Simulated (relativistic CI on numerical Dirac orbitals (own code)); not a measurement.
Calculated levels, Cf53+

Computed by Dirac-Coulomb-Breit CI, KLI orbitals optimised for each configuration, a model potential for QED, unscaled Slater integrals (own radial code, finite nucleus).

Configuration list (outside the closed core [Ar] 3d10): 4s2 4p6 4d9, 4s2 4p6 4d8 4f, 4s2 4p5 4d10, 4s2 4p5 4d9 4f, 4s 4p6 4d10, 4s 4p6 4d9 4f, 4s2 4p6 4d8 5s, 4s2 4p6 4d7 4f 5s, 4s2 4p6 4d8 5p, 4s2 4p5 4d9 5s, 4s2 4p6 4d8 5f, 4s2 4p6 4d7 5s 5p, 4p6 4d10 4f, 4s2 4p5 4d9 5d, 4s 4p6 4d9 5s, 4s2 4p6 4d8 6p, 4p6 4d10 5p, 4p6 4d9 4f2, 4p6 4d8 4f3, 4p5 4d10 4f2, 4p5 4d9 4f3, 4p6 4d8 4f2 5s, 4p6 4d10 5s, 4p5 4d10 4f 5s, 4p6 4d9 5s2, 4p6 4d8 4f 5s2, 4p5 4d10 5s2, 4p5 4d9 4f 5s2. Double excitations out of closed p, d and f shells are left out; levels of such configurations are missing from the list, as are those of other unlisted configurations, and high levels can miss mixing partners. These lack a partner that the ground configuration has and come out too high: 4s2 4p6 4d8 5p, 4s2 4p5 4d9 5s, 4s2 4p6 4d8 5f, 4s2 4p5 4d9 5d, 4s2 4p6 4d8 6p.

The lowest level is 4s2 4p6 4d9 2D_5/2, with 100 % of that term; Hund's rules for 4s2 4p6 4d9 give 2D with J = 5/2, in agreement.

```
No.   Configuration  Term     J   E (eV)    %  Lifetime (s)         jj configuration (%)
  1     4s2 4p6 4d9    2D   5/2    0.000  100                              4d5/2^5 (100)
  2     4s2 4p6 4d9    2D   3/2   76.419  100      2.67e-07        4d3/2^3 4d5/2^6 (100)
  3  4s2 4p6 4d8 4f   2F°   5/2  307.506   28      7.47e-10          4d5/2^4 4f5/2 (100)
  4  4s2 4p6 4d8 4f   4P°   3/2  309.517   34      1.36e-10           4d5/2^4 4f5/2 (97)
  5  4s2 4p6 4d8 4f   4F°   7/2  310.595   40      6.10e-10           4d5/2^4 4f5/2 (94)
  6  4s2 4p6 4d8 4f   2I°  13/2  313.739   45                        4d5/2^4 4f5/2 (100)
  7  4s2 4p6 4d8 4f   4G°   9/2  315.276   34      2.67e-04           4d5/2^4 4f5/2 (98)
  8  4s2 4p6 4d8 4f   2F°   5/2  315.628   38      1.99e-08           4d5/2^4 4f5/2 (94)
  9  4s2 4p6 4d8 4f   4H°  11/2  317.360   37      3.78e-03           4d5/2^4 4f5/2 (98)
 10  4s2 4p6 4d8 4f   2G°   7/2  320.541   34      3.97e-09           4d5/2^4 4f5/2 (96)
 11  4s2 4p6 4d8 4f   2D°   3/2  321.496   48      3.26e-09           4d5/2^4 4f5/2 (97)
 12  4s2 4p6 4d8 4f   2H°   9/2  324.402   37      3.58e-04           4d5/2^4 4f5/2 (98)
 13  4s2 4p6 4d8 4f   2P°   1/2  325.363   50      2.32e-08          4d5/2^4 4f5/2 (100)
 14  4s2 4p6 4d8 4f   4I°  15/2  333.149   83      2.11e-05          4d5/2^4 4f7/2 (100)
 15  4s2 4p6 4d8 4f   2P°   1/2  333.666   47      1.29e-09          4d5/2^4 4f7/2 (100)
 16  4s2 4p6 4d8 4f   2G°   9/2  334.420   53      3.08e-06           4d5/2^4 4f7/2 (97)
 17  4s2 4p6 4d8 4f   2F°   5/2  335.209   51      1.99e-08           4d5/2^4 4f5/2 (93)
 18    4s2 4p5 4d10   2P°   3/2  336.353   37      1.36e-10           4d5/2^4 4f7/2 (60)
 19  4s2 4p6 4d8 4f   4H°  13/2  336.575   69      1.87e-05           4d5/2^4 4f7/2 (99)
 20  4s2 4p6 4d8 4f   2F°   7/2  339.499   49      1.61e-09           4d5/2^4 4f7/2 (97)
 21  4s2 4p6 4d8 4f   2H°  11/2  340.121   46      1.17e-05           4d5/2^4 4f7/2 (98)
 22  4s2 4p6 4d8 4f   2G°   9/2  345.930   46      9.32e-06           4d5/2^4 4f7/2 (98)
 23  4s2 4p6 4d8 4f   2D°   5/2  349.258   46      5.35e-10           4d5/2^4 4f7/2 (92)
 24  4s2 4p6 4d8 4f   4G°  11/2  349.348   50      8.72e-06           4d5/2^4 4f7/2 (99)
 25  4s2 4p6 4d8 4f   2D°   3/2  352.096   36      2.01e-11           4d5/2^4 4f7/2 (97)
 26  4s2 4p6 4d8 4f   4G°   7/2  357.981   24      1.46e-12           4d5/2^4 4f7/2 (69)
 27  4s2 4p6 4d8 4f   2F°   5/2  358.564   26      1.37e-12           4d5/2^4 4f7/2 (73)
 28  4s2 4p6 4d8 4f   2F°   7/2  359.735   50      2.12e-10           4d5/2^4 4f7/2 (99)
 29    4s2 4p5 4d10   2P°   3/2  360.367   39      1.74e-12                 4p3/2^3 (39)
 30  4s2 4p6 4d8 4f   4F°   3/2  380.847   76      6.25e-10   4d3/2^3 4d5/2^5 4f5/2 (98)
 31  4s2 4p6 4d8 4f   4D°   1/2  385.052   44      4.25e-10   4d3/2^3 4d5/2^5 4f5/2 (97)
 32  4s2 4p6 4d8 4f   4F°   5/2  385.714   36      1.27e-10   4d3/2^3 4d5/2^5 4f5/2 (95)
 33  4s2 4p6 4d8 4f   4I°  11/2  388.108   61      2.11e-07   4d3/2^3 4d5/2^5 4f5/2 (99)
 34  4s2 4p6 4d8 4f   4D°   3/2  388.761   34      9.08e-11   4d3/2^3 4d5/2^5 4f5/2 (96)
 35  4s2 4p6 4d8 4f   4H°   9/2  389.127   47      2.14e-07   4d3/2^3 4d5/2^5 4f5/2 (98)
 36  4s2 4p6 4d8 4f   4H°   7/2  389.897   35      1.07e-10   4d3/2^3 4d5/2^5 4f5/2 (98)
 37  4s2 4p6 4d8 4f   2K°  13/2  391.586   78      8.20e-07   4d3/2^3 4d5/2^5 4f5/2 (99)
 38  4s2 4p6 4d8 4f   2G°   9/2  394.108   31      3.94e-07   4d3/2^3 4d5/2^5 4f5/2 (98)
 39  4s2 4p6 4d8 4f   2D°   5/2  395.029   35      1.84e-09   4d3/2^3 4d5/2^5 4f5/2 (97)
 40  4s2 4p6 4d8 4f   4D°   1/2  397.109   59      7.99e-10   4d3/2^3 4d5/2^5 4f5/2 (93)
 41  4s2 4p6 4d8 4f   2F°   7/2  397.822   45      5.34e-11   4d3/2^3 4d5/2^5 4f5/2 (95)
 42  4s2 4p6 4d8 4f   4D°   3/2  402.171   52      8.64e-11   4d3/2^3 4d5/2^5 4f5/2 (94)
 43  4s2 4p6 4d8 4f   4G°   5/2  403.654   32      5.76e-11   4d3/2^3 4d5/2^5 4f5/2 (93)
 44  4s2 4p6 4d8 4f   2I°  11/2  404.466   69      6.51e-07   4d3/2^3 4d5/2^5 4f5/2 (98)
 45  4s2 4p6 4d8 4f   4G°   7/2  404.885   46      9.54e-11   4d3/2^3 4d5/2^5 4f5/2 (96)
 46  4s2 4p6 4d8 4f   4F°   9/2  406.423   33      3.93e-07   4d3/2^3 4d5/2^5 4f7/2 (59)
 47  4s2 4p6 4d8 4f   2H°   9/2  407.572   35      3.94e-07   4d3/2^3 4d5/2^5 4f5/2 (57)
 48  4s2 4p6 4d8 4f   2P°   1/2  408.812   32      1.47e-10   4d3/2^3 4d5/2^5 4f7/2 (97)
 49  4s2 4p6 4d8 4f   4I°  13/2  409.653   57      1.94e-07  4d3/2^3 4d5/2^5 4f7/2 (100)
 50  4s2 4p6 4d8 4f   2G°   7/2  410.580   41      8.92e-09   4d3/2^3 4d5/2^5 4f7/2 (96)
 51  4s2 4p6 4d8 4f   2D°   3/2  410.949   35      9.16e-11   4d3/2^3 4d5/2^5 4f7/2 (98)
 52  4s2 4p6 4d8 4f   4H°  11/2  412.234   44      2.11e-07   4d3/2^3 4d5/2^5 4f7/2 (98)
 53  4s2 4p6 4d8 4f   4P°   5/2  412.917   30      6.07e-11   4d3/2^3 4d5/2^5 4f7/2 (95)
 54  4s2 4p6 4d8 4f   2K°  15/2  413.536   83      7.34e-07  4d3/2^3 4d5/2^5 4f7/2 (100)
 55  4s2 4p6 4d8 4f   2F°   7/2  415.530   33      2.90e-08   4d3/2^3 4d5/2^5 4f7/2 (96)
 56  4s2 4p6 4d8 4f   2F°   5/2  416.799   55      1.00e-10   4d3/2^3 4d5/2^5 4f7/2 (97)
 57  4s2 4p6 4d8 4f   4G°  11/2  417.588   38      3.23e-07   4d3/2^3 4d5/2^5 4f7/2 (99)
 58  4s2 4p6 4d8 4f   2H°   9/2  418.038   38      2.46e-07   4d3/2^3 4d5/2^5 4f7/2 (96)
 59  4s2 4p6 4d8 4f   2D°   3/2  422.920   51      1.40e-10   4d3/2^3 4d5/2^5 4f7/2 (94)
 60  4s2 4p6 4d8 4f   4G°   9/2  425.449   54      2.68e-07   4d3/2^3 4d5/2^5 4f7/2 (99)
 61  4s2 4p6 4d8 4f   2I°  13/2  425.875   85      6.22e-07   4d3/2^3 4d5/2^5 4f7/2 (99)
 62  4s2 4p6 4d8 4f   4D°   7/2  426.180   49      1.31e-09   4d3/2^3 4d5/2^5 4f7/2 (99)
 63  4s2 4p6 4d8 4f   2D°   5/2  427.641   50      7.40e-11   4d3/2^3 4d5/2^5 4f7/2 (96)
 64  4s2 4p6 4d8 4f   2G°   9/2  427.968   64      6.32e-07   4d3/2^3 4d5/2^5 4f7/2 (99)
 65  4s2 4p6 4d8 4f   2G°   7/2  428.106   44      5.65e-10   4d3/2^3 4d5/2^5 4f7/2 (97)
 66  4s2 4p6 4d8 4f   2H°  11/2  428.527   69      5.94e-07   4d3/2^3 4d5/2^5 4f7/2 (99)
 67  4s2 4p6 4d8 4f   4G°   5/2  434.599   36      7.38e-13   4d3/2^3 4d5/2^5 4f7/2 (66)
 68  4s2 4p6 4d8 4f   2D°   3/2  441.580   35      7.07e-13   4d3/2^3 4d5/2^5 4f7/2 (66)
 69  4s2 4p6 4d8 4f   2F°   7/2  442.340   88      1.06e-13   4d3/2^3 4d5/2^5 4f5/2 (75)
 70  4s2 4p6 4d8 4f   2D°   5/2  442.390   72      1.16e-13   4d3/2^3 4d5/2^5 4f5/2 (74)
```

Energies count from the lowest computed level; ° marks odd parity; lifetimes are radiative, by E1, M1, E2, M2, E3 decay to levels of this space only; some are left blank where a channel outside the calculation adds to the decay or the decay crosses a small, uncertain gap. Filled j subshells are mostly left out of the jj labels.

The mean weight of the leading LS term, summed over parents, in these 70 levels is 49 %, and that of the leading jj configuration (from the same eigenvectors) 93 %, so jj coupling describes them better and the LS labels are nominal.

At this charge energies of transitions that change n are usually good to better than 1 %, and those within a shell (Δn = 0) to a few per cent.

LS names give the leading component of a level, which can be under half, so a name can repeat, a term be missing and a line seem to break the LS rules.

The calculation behind this needed 8.4 s (wall time) on one thread of Arm Neoverse V1. The host was shared with other jobs, which can slow a run.
